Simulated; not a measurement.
Program: an electronic-structure code.

The input (input.yaml):

```yaml
crystal:
  periodic: [false, false, false]
  atoms:
    - { symbol: Ta, position_ang: [-0.038453, -0.013233, 0.021952] }
    - { symbol: Cl, position_ang: [2.292129, 0.259701, 0.094944] }
    - { symbol: O, position_ang: [-0.055762, -0.371056, 1.83324] }
    - { symbol: H, position_ang: [-0.173147, -1.051051, 2.498295] }
    - { symbol: Cl, position_ang: [0.145961, -0.099848, -2.364005] }
    - { symbol: O, position_ang: [-0.925951, 1.590926, 0.107909] }
    - { symbol: H, position_ang: [-1.34795, 2.341016, 0.471159] }
    - { symbol: F, position_ang: [-1.044878, -1.630364, -0.177563] }
basis:
  gaussian: { orbitals: def2-SVP }
hamiltonian:
  xc: hf
md:
  timestep: 50.0
  n_steps: 25
  ensemble: nvt_langevin
  temperature: 100.0
  initial_velocities: maxwell_boltzmann
  seed: 288182
  friction: 0.005
```

Run as:

```bash
$ dft run input.yaml --threads 2 --pin off --max-ram 3072MiB --backend cpu --events-out ev --progress --plain --runs-dir out
```

Task: What happens when this is run, and what is wrong with the input?

Result: The time step is many times too long. The program accepted the input, but its numbers aren't properties of this system. The calculation hadn't finished when its time ran out.

```
md step     0: t =     0.00 fs  T =    87.5 K  F+E_penalty+E_count = -33347.78761065 eV  E_kin = 0.090482 eV  (39 SCF iters)
md step     1: t =    50.00 fs  T = 1346062.9 K  F+E_penalty+E_count = -33309.63394205 eV  E_kin = 1391.936684 eV  (151 SCF iters)
Error: SIGTERM received: run cancelled behind 217 evaluations of the mean field
```

Time and hardware: the run behind this (8 atoms in its input) was stopped at its time limit after 90 s of wall time on 2 threads of Arm Neoverse V1, with a peak memory of 0.3 GiB. The host was shared, and the program was a development build.
